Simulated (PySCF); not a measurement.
Compound: C8H13ClSi.
Atom-mapped SMILES: `[CH:1]#[C:2][SiH2:3][C@@H:4]1[CH2:5][CH2:6][CH2:7][CH2:8][C@H:9]1[Cl:10]`

Cartesian coordinates in Å at the GFN2-xTB level; atoms count from 1:
```xyz
23
C8H13ClSi angstrom
C      3.9992   -0.1779    1.3498
C      3.0957   -0.3688    0.5797
Si     1.7117   -0.6694   -0.6088
C      0.4993    0.7999   -0.3918
C     -0.0976    0.9012    1.0133
C     -1.1039   -0.2119    1.2820
C     -2.2141   -0.1850    0.2365
C     -1.6352   -0.3094   -1.1696
C     -0.5972    0.7684   -1.4399
Cl    -1.4289    2.3724   -1.5124
H      4.7901   -0.0090    2.0237
H      2.2261   -0.6575   -1.9840
H      1.1283   -1.9818   -0.3068
H      1.0925    1.7073   -0.5621
H     -0.6049    1.8647    1.1175
H      0.7062    0.8669    1.7523
H     -1.5329   -0.0836    2.2780
H     -0.6009   -1.1810    1.2612
H     -2.7592    0.7577    0.3145
H     -2.9211   -0.9981    0.4134
H     -1.1495   -1.2822   -1.2848
H     -2.4352   -0.2436   -1.9106
H     -0.1734    0.6441   -2.4407
```

Definitions: NICS(0) = −σiso at the ring centroid; NICS(1) = −σiso and NICS(1)zz = −σzz at ±1 Å along the ring normal z. Level: GIAO PBE0/pcSseg-1 (PySCF, non-relativistic, gas phase) on the GFN2-xTB geometry, one conformer.

Ring bond lengths (Å), with Mayer bond orders in brackets: C4–C5 1.530 (1.02), C5–C6 1.524 (1.03), C6–C7 1.525 (1.03), C7–C8 1.526 (1.03), C8–C9 1.521 (1.00), C9–C4 1.517 (0.99).

Question: Give the NICS values of each ring in ppm.

Answer: 
| ring | type | NICS(0) | NICS(1), two faces | NICS(1)zz, two faces | rms pucker (Å) | centre to ring atoms, mean (Å) |
| --- | --- | --- | --- | --- | --- | --- |
| C4–C5–C6–C7–C8–C9 | 6-membered carbocycle; formal bonds all single | -1.9 | -2.3 / -2.3 | 2.2 / 1.4 | 0.23 | 1.47 |

Question: What do they say, and how far can they be read as aromaticity?

Answer: 
- C4–C5–C6–C7–C8–C9: mean NICS(1)zz 1.8 ppm, near zero. C4, C5, C6, C7, C8, C9 have four or more neighbours, and the NICS criterion for π rings isn't applied.

Question: Give the inner angles of the rings and the Hirshfeld charges of the ring atoms.

Answer: 
- C4–C5–C6–C7–C8–C9: C4 110.7° (-0.111 e), C5 111.8° (-0.075 e), C6 110.3° (-0.070 e), C7 110.7° (-0.073 e), C8 111.4° (-0.076 e), C9 112.7° (+0.013 e); sum 667.6° against 720° for a flat convex ring.

Question: How shielded are the nuclei of the rings and their hydrogens (means over atoms taken as equivalent)?

Answer: 
```
atoms                  environment  σ isotropic (ppm)  principal values of the symmetric part, first atom (ppm)
   C4  sp3 carbon bound to silicon              151.1                                       132.0, 153.7, 167.6
   C5              ring CH2 carbon              163.4                                       156.2, 161.6, 172.6
   C6              ring CH2 carbon              161.0                                       157.2, 162.3, 163.6
   C7              ring CH2 carbon              163.0                                       156.3, 160.9, 171.9
   C8              ring CH2 carbon              151.2                                       141.0, 149.0, 163.6
   C9              sp3 C–Cl carbon              120.0                                        84.3, 114.9, 160.8
  H14             methine hydrogen              29.84                                          25.2, 29.6, 34.8
  H15           methylene hydrogen              29.23                                          25.3, 28.4, 34.1
  H16           methylene hydrogen              29.74                                          24.6, 28.2, 36.4
  H17           methylene hydrogen              30.10                                          25.0, 27.7, 37.6
  H18           methylene hydrogen              30.24                                          26.2, 29.3, 35.3
  H19           methylene hydrogen              29.53                                          25.2, 29.1, 34.2
  H20           methylene hydrogen              30.21                                          25.0, 27.6, 38.1
  H21           methylene hydrogen              30.13                                          26.5, 28.5, 35.5
```

The list is cut; further classes of hydrogen are left out.

Timing: the PBE0/pcSseg-1 NMR shielding run behind this (23 atoms in its input) took 2.1 min of wall time on one thread of Arm Neoverse N1, with a peak memory of 1.2 GiB. The host was shared with other jobs, which can slow a run.
